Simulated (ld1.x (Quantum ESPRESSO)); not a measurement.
What one change does to a pseudopotential (U, TM)

| Quantity | Value |
| --- | --- |
| Element | U |
| Generator | ld1.x (Quantum ESPRESSO) 7.5 |
| Type | norm-conserving Troullier–Martins (Kleinman–Bylander form) |
| Functional | LDA (PZ) |
| Relativity | fully relativistic |
| Frozen core | [Xe] 4f14 5d10 6s2 |
| Valence charge | 12 |
| Reference configuration | 5f3 6p6 6d1 7s1 7p0 (charge +1) |
| Partial waves | 6p (bound): rc 2.35 bohr; 6d (bound): rc 2.80 bohr; 5f (bound): rc 1.75 bohr; 7s (bound): rc 3.60 bohr |
| Local potential | the s channel |
| Core correction | none |

Open shells are filled in proportion to 2j + 1 (rel_dist='average').

All-electron outer shells of the reference configuration (LDA (PZ), scalar-relativistic, ld1.x):

| shell | level (eV) | outermost node (bohr) | outermost maximum (bohr) |
| --- | --- | --- | --- |
| 5d | -105.13 | 0.43 | 0.80 |
| 6s | -54.23 | 0.78 | 1.35 |
| 6p | -29.50 | 0.89 | 1.61 |
| 5f | -9.59 | 0.44 | 1.07 |
| 7s | -9.57 | 1.74 | 3.33 |
| 6d | -8.10 | 1.07 | 2.35 |
| 7p | -5.49 | 2.18 | 4.39 |

Change: wave 6d (bound): rc 2.80 bohr becomes 6d (bound): rc 4.12 bohr.

Cutoffs: the cutoffs (Ry, on a coarse ladder) from which the occupation-weighted sum of valence levels, in a spherical-Bessel basis at the reference potential, stays within 10 and 1 mRy of its value at 400 Ry; they do not see the model core or the augmentation charge, which bear on the density cutoff. Errors are all-electron minus pseudo energies relative to the spin-unpolarised reference configuration.

Problem. Predict the effect on cutoff, ghosts and configuration errors.

Solution. The potential gets neither clearly harder nor softer (90 Ry and 100 Ry → 90 Ry and 100 Ry); of the 7 tests that both files solve, the error grows in 0 and shrinks in 2 by more than 15 % and 0.3 meV (median size 5.8 → 5.8 meV); neither file shows a bound ghost.

```csv
quantity,base,changed
"cutoff, loose",90 Ry,90 Ry
"cutoff, tight",100 Ry,100 Ry
bound ghosts,none,none
"error for 5f3 6p6 6d1 7s2 7p0, meV [ΔE -6.94 eV]",-1.1,-1.3
"error for 5f3 6p6 6d1 7s0 7p0, meV [ΔE 12.34 eV]",-4.7,-5.3
"error for 5f3 6p6 6d0 7s0 7p0, meV [ΔE 30.68 eV]",-5.8,+5.8
"error for 5f2 6p6 6d2 7s2 7p0, meV [ΔE -4.98 eV]",-261,-275
"error for 5f3 6p6 6d2 7s1 7p0, meV [ΔE -4.94 eV]",-4.0,-2.1
"error for 5f3 6p6 6d1 7s0 7p2, meV [ΔE -0.29 eV]",-782,-782
"error for 5f3 6p6 6d2 7s0 7p0, meV [ΔE 1.57 eV]",-13,-9.3
```

Time and hardware: two timed runs behind this took 2.4 s of wall time each, on one thread (processor not recorded).
